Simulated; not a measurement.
CH9NOSi3, SMILES [SiH2]1O[SiH2][C@@H]([SiH3])N1.

The structure is a stationary point at PBE0-D3(BJ)/def2-SVP. The structure was generated by enumeration; whether it is a known compound was not checked. The values are those of a single conformer.

Two levels are set side by side: PBE/def2-SVPD and PBE0/def2-SVPD. Energy differences of separate SCF runs at the same geometry; the states with an electron removed or added have multiplicity 2 and 2. Differences are taken from unrounded values.

```csv
quantity,PBE0
vertical ionisation energy (eV),8.73
vertical singlet–triplet gap (eV),5.33
```

Problem. What does PBE give, and how far is it from PBE0? (The exact figures need the calculation; the answer reports its results.)

Solution. 
```json
[
 {"quantity": "vertical ionisation energy (eV)", "PBE": "8.53", "PBE minus PBE0": "-0.20"},
 {"quantity": "vertical singlet–triplet gap (eV)", "PBE": "4.99", "PBE minus PBE0": "-0.34"}
]
```
